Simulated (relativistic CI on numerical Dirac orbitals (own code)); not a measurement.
# Radial parameters of Cf87+

Method of calculation: Dirac-Coulomb-Breit CI, KLI orbitals optimised for each configuration, QED by a radiative potential, unscaled Slater integrals (own radial code, finite nucleus).

Slater integrals F^k, G^k are unscaled and averaged over j, outside the closed core [Ne]; ζ comes from projecting the Hamiltonian with its Breit term on Σ l·s of the shell.

- 3p: ζ(3p) = 8.0061e+06 cm⁻¹; <r>(3p) = 0.1254, <r^2>(3p) = 0.01839 (bohr units).
- 3d: ζ(3d) = 986170 cm⁻¹; <r>(3d) = 0.1131, <r^2>(3d) = 0.01475 (bohr units).
- 4p: ζ(4p) = 3.2749e+06 cm⁻¹; <r>(4p) = 0.2375, <r^2>(4p) = 0.06453 (bohr units).

Averages of the first 10 configurations, taken without configuration mixing, which lowers the lowest level and can move excited configurations by several eV; other configurations of the list can lie among them:

| Configuration | Parity | States | Average energy above the lowest level (eV) |
| --- | --- | --- | --- |
| 3s | even | 2 | 0.1 |
| 3p | odd | 6 | 1248.1 |
| 3d | even | 10 | 2192.5 |
| 4s | even | 2 | 6594.6 |
| 4p | odd | 6 | 7104.5 |
| 4d | even | 10 | 7486.9 |
| 4f | odd | 14 | 7621.7 |
| 5s | even | 2 | 9498.6 |
| 5p | odd | 6 | 9753.4 |
| 5d | even | 10 | 9944.8 |

The run behind this took 0.63 s on one thread (processor not recorded).
